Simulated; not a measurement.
`[F][Zn][CH2][SiH3]` and `[F][Zn][CH2][SeH]` differ in one atom or group.

PBE0-D4/def2-TZVP geometries, multiplicity 1. Each molecule was computed in one conformer, which needn't be the lowest.

Scalar relativity is left out up to krypton. Spin–orbit coupling is left out; it splits and shifts lone-pair levels of the heavy atoms by tenths of an eV.

```
                                        property  `[F][Zn][CH2][SiH3]`
             HOMO energy (B3LYP/def2-TZVPP) / eV                 -8.40
              LUMO energy (PBE0/def2-TZVPP) / eV                 -0.80
size of the dipole moment (B3LYP/def2-TZVPP) / D                  2.63
              HOMO energy (PBE0/def2-TZVPP) / eV                 -8.57
  size of the dipole moment (PBE/def2-TZVPP) / D                  2.51
             HOMO–LUMO gap (PBE/def2-TZVPP) / eV                  5.79
```

(1) Give the same properties after the change, and the shifts. (Estimate.)

Answers

(1) The calculation gave: 
| property | `[F][Zn][CH2][SeH]` | shift |
| --- | --- | --- |
| HOMO energy (B3LYP/def2-TZVPP) / eV | -6.55 | 1.85 |
| LUMO energy (PBE0/def2-TZVPP) / eV | -0.99 | -0.19 |
| size of the dipole moment (B3LYP/def2-TZVPP) / D | 2.98 | 0.35 |
| HOMO energy (PBE0/def2-TZVPP) / eV | -6.77 | 1.80 |
| size of the dipole moment (PBE/def2-TZVPP) / D | 2.88 | 0.37 |
| HOMO–LUMO gap (PBE/def2-TZVPP) / eV | 3.76 | -2.03 |

With PBE0 the HOMO rises by 1.80 eV and the LUMO falls by 0.19 eV, so the gap narrows by about 1.99 eV. PBE moves the HOMO by 1.83 eV and ωB97M-V by 1.78 eV. Dipoles are sizes alone; their direction can turn.

B3LYP here is the variant with VWN-RPA as its local correlation; programs differ in this.

Positive LUMOs are unbound, so they and the gaps depend on the basis.

Wall times of runs on species here (7 to 9 atoms): PBE0-D4/def2-TZVPP single point (2 runs), 2.5 to 3.1 s each; B97M-V/def2-TZVPP single point, 6 s; wB97M-V/def2-TZVPP single point (2 runs), 9.5 to 11 s each; PBE0-D4/def2-TZVP relaxation (2 runs), 17 to 33 s each; PBE0-D4/def2-TZVP vibrational analysis, 2.5 min. They ran on 4 threads of Arm Neoverse V2 (where recorded). Some hosts were shared, so the times are rough. The program was a development build.
